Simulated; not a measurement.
Reaction (ligand exchange at the Si–N bond): `C[SiH](N)Br` + HCl → `C[SiH](Cl)Br` + NH₃

Calculated with an electronic-structure code (gas phase, PBE0-D4/def2-TZVP geometries, no zero-point term in ΔE). CBS: MP2 limit from def2 TZ/QZ plus the TZ coupled-cluster correction, frozen cores. This one scheme is used for every species. Functionals use def2-TZVPP. For Br outer-core shells are correlated without core-valence functions, which leaves a few kJ/mol of doubt a bond. Scalar relativity is left out up to krypton. One conformer a species, not always the lowest.

| level | ΔE (kJ/mol) |
| --- | --- |
| revPBE-D4 | -40.6 |
| r2SCAN0 | -39.3 |

(1) What does CCSD(T)/CBS give? (An estimate is asked.)

Largest T1 diagnostic among the species: 0.008.

Results:

(1) The program gave: -38.8 kJ/mol. The listed levels differ from it by -1.8, -0.5 kJ/mol.

Leaving LDA and LC-ωPBE aside and taking each functional with its dispersion term where it has one, the values, not all of them listed here, spread over 8.6 kJ/mol, from B97M-V to CAM-B3LYP-D4. LDA lies +8.0 kJ/mol from PBE without D4. At CCSD(T), def2-SVP lies +5.6 kJ/mol from the extrapolated value and def2-TZVPP +3.8 kJ/mol.

CCSD(T)/CBS has its own doubt, a few kJ/mol and more with outer-core shells, so smaller differences from it don't rank the levels.

Wall-clock times of runs on species here (2 to 10 atoms): LC-wPBE/def2-TZVPP single point, 0.75 s on 2 threads; PBE0-D4/def2-TZVP vibrational analysis (4 runs), 1.5 s to 1.8 min each on 2 to 4 threads. They ran on various AMD EPYC, Arm Neoverse and Intel Xeon processors (where recorded). Some hosts were shared, so the times are rough. The program was a development build.
